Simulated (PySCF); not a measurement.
## Au(pzH)(CN) (SMILES N#[C][Au]<-[n]1ccc[nH]1): shieldings with and without spin–orbit coupling

Geometry:
```csv
atom,x (Å),y (Å),z (Å)
Au1,0.040,-0.063,-2.173
N2,0.056,-0.083,-0.095
C3,0.599,-0.943,0.764
C4,0.345,-0.535,2.083
C5,-0.391,0.630,1.958
N6,-0.537,0.859,0.641
H7,1.146,-1.808,0.395
H8,0.654,-1.026,3.001
H9,-0.813,1.302,2.701
H10,-1.022,1.620,0.181
C11,0.021,-0.029,-4.120
N12,0.018,-0.006,-5.284
```

[PySCF 2.14.0: GIAO shieldings; PBE0/pcSseg-1 (x2c-TZVPall-2c with s functions decontracted on Au), gas phase, Gaussian nuclear model, structure from PBE0-D3(BJ)/def2-SVP]

Isotropic shieldings, scalar-relativistic X2C:
| atoms | σ (ppm) |
| --- | --- |
| Au1 | 7087 |
| N2 | -0.9 |
| N6 | 44.8 |
| N12 | -80.8 |
| C3 | 37.9 |
| C4 | 71.9 |
| C5 | 51.2 |
| C11 | 54.0 |
| H7 | 23.41 |
| H8 | 24.52 |
| H9 | 23.70 |
| H10 | 21.89 |

Question: What does spin–orbit coupling add to each value?

Answer: 
| atoms | place against the nearest atom past Zn | spin change | σ, full (ppm) |
| --- | --- | --- | --- |
| Au1 | itself | +5018 | 12104 |
| N2 | bonded | -14.1 | -15.1 |
| N6 | 2 bonds away | -0.1 | 44.6 |
| N12 | 2 bonds away | -1.2 | -82.0 |
| C3 | 2 bonds away | +0.6 | 38.5 |
| C4 | 3 bonds away | -0.4 | 71.5 |
| C5 | 3 bonds away | +0.1 | 51.3 |
| C11 | bonded | +4.6 | 58.5 |
| H7 | 3 bonds away | -0.08 | 23.34 |
| H8 | 4 bonds away | -0.08 | 24.44 |
| H9 | 4 bonds away | -0.16 | 23.54 |
| H10 | 3 bonds away | -0.08 | 21.82 |

Spin change: spin–orbit X2C less spin-free X2C; at a heavy nucleus it also holds the spin-dependent field terms, which shield all compounds of the element alike (a few ppm at F already). Among H and C the largest spin change is at C11 (bonded): shielded by 4.6 ppm, so its chemical shift falls against a spin-free estimate.

Question: How much does spin–orbit coupling lower the total energy, and what happens to the HOMO–LUMO gap?

Answer: With screened-nuclear spin–orbit coupling the energy falls by 512.4 eV, nearly all of it in the cores of the heavy atoms; the gap goes from 6.25 to 6.03 eV.

Of two timed runs behind this (inputs of 12 atoms), the shorter took 2.1 min of wall time and the longer 9 min, on one thread of Arm Neoverse V1. The hosts were shared, so the times are rough.
